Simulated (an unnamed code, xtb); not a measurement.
Ranking isomers of C6H7ClFN

3 gas-phase structures of C6H7ClFN, from a drawn sample of its isomers (lower ones may exist). Each was relaxed with GFN2-xTB; where two conformers were screened, the lower at r2SCAN-D4/def2-SVP is listed:

A. `C/C(CC#N)=C(\F)CCl`, a singlet
B. `CCn1cc(F)cc1Cl`, a singlet
C. `C/C(CCl)=C(\C#N)CF`, a singlet

**Question.** Which do you expect lowest at r2SCAN-D4/def2-SVP, and how would the others follow?

**Answer.** Calculated order at r2SCAN-D4/def2-SVP: B (0.0), A (73.4), C (73.8) kJ/mol. Less than 1 kcal/mol parts A and C, so the order within that pair means little.

Energies above the lowest of each column, in kJ/mol; the last columns are at PBE0-D3(BJ)/def2-SVP geometries:

| structure | GFN2-xTB | HF/STO-3G | r2SCAN-D4/def2-SVP | PBE0-D3(BJ)/def2-SVP | CCSD(T)/def2-SVP + ΔMP2/def2-TZVPP |
| --- | --- | --- | --- | --- | --- |
| B | 0.0 | 0.0 | 0.0 | 0.0 | 0.0 |
| A | 174.9 | 53.4 | 73.4 | 78.7 | 14.3 |
| C | 178.5 | 66.8 | 73.8 | 83.1 | 13.4 |

Every level run on B puts it lowest or level with the lowest. CCSD(T)/def2-SVP + ΔMP2/def2-TZVPP orders those it was run on as B (0.0), C (13.4), A (14.3) kJ/mol. Less than 1 kcal/mol parts C and A, so the order within that pair means little. Flexible structures stand in one conformer each, not always the lowest. ΔMP2 is the change of the MP2 energy from the smaller to the larger basis.

Programs: unnamed code, xtb 6.7.1.

Wall-clock times with 16 atoms in the input: unnamed code (15 runs), 0.3 to 85 s each. They ran on 4 threads of Arm Neoverse V1. The times give a sense of scale. The hosts were shared, and the unnamed code was a development build.
